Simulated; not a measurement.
Reactions of `[CH3][In]([NH2])[O][SiH3]`.

Isolated molecules relaxed with PBE0-D4/def2-TZVP; ΔE leaves out vibrations. CCSD(T)/CBS is the MP2 limit (def2-TZVPP, def2-QZVPP) plus CCSD(T) − MP2 in def2-TZVPP, frozen cores. This one scheme is used for every species. DFT in def2-TZVPP. def2 core potentials past Kr. For Br, Ga, In, Te outer-core shells are correlated without core-valence functions, which leaves a few kJ/mol of doubt a bond. Scalar relativity is left out up to krypton. One conformer a species, not always the lowest.

```csv
reaction,CCSD(T)/CBS(def2) (kJ/mol)
`[CH3][In]([NH2])[O][SiH3]` + H–F → `[CH3][In]([F])[O][SiH3]` + NH₃,?
`[CH3][In]([NH2])[O][SiH3]` + `[OH][Ga]([Br])[Br]` → `[CH3][In]([NH2])[Br]` + `[OH][Ga]([Br])[O][SiH3]`,-34
`[CH3][In]([NH2])[O][SiH3]` + `C[SiH](N)N` → `N[SiH](N)[SiH3]` + `C[O][In]([CH3])[NH2]`,229
`[CH3][In]([NH2])[O][SiH3]` + HCl → `[NH2][In]([Cl])[O][SiH3]` + CH₄,?
`[CH3][In]([NH2])[O][SiH3]` + H₂Te → `[CH3][In]([NH2])[TeH]` + `O[SiH3]`,-71
`[CH3][In]([NH2])[O][SiH3]` + `[SiH3][SiH2][TeH]` → `[CH3][In]([NH2])[SiH2][TeH]` + `[SiH3]O[SiH3]`,-77
`[CH3][In]([NH2])[O][SiH3]` → `[CH3][In]([NH2])[OH]` + `[SiH2]`,348
`[CH3][In]([NH2])[O][SiH3]` + H₂S → `[NH2][In]([SH])[O][SiH3]` + CH₄,-101
`[CH3][In]([NH2])[O][SiH3]` + HBr → `[CH3][In]([NH2])[Br]` + `O[SiH3]`,?
`[CH3][In]([NH2])[O][SiH3]` + `O[SiH2][AlH2]` → `[AlH2][SiH2]O[SiH3]` + `[CH3][In]([NH2])[OH]`,9
```

Q: Fill in the missing values. (Best estimate.)

A: Computed: `[CH3][In]([NH2])[O][SiH3]` + H–F → `[CH3][In]([F])[O][SiH3]` + NH₃: -47.3 kJ/mol; `[CH3][In]([NH2])[O][SiH3]` + HCl → `[NH2][In]([Cl])[O][SiH3]` + CH₄: -124.0 kJ/mol; `[CH3][In]([NH2])[O][SiH3]` + HBr → `[CH3][In]([NH2])[Br]` + `O[SiH3]`: -86.5 kJ/mol.

Largest T1 diagnostic: 0.015, for `[CH3][In]([F])[O][SiH3]`.

Wall-clock times of runs on species here (2 to 13 atoms): PBE0-D4/def2-TZVPP single point (26 runs), 0.15 to 15 s each on 2 to 4 threads, plus one NVIDIA H100 GPU for 3 of the runs; PBE0-D4/def2-TZVP vibrational analysis (24 runs), 0.9 s to 3.5 min each on 2 to 4 threads, plus one NVIDIA H100 GPU for 6 of the runs. They ran on various AMD EPYC, Arm Neoverse and Intel Xeon processors (where recorded). Some hosts and some GPUs were shared, and the program was a development build.
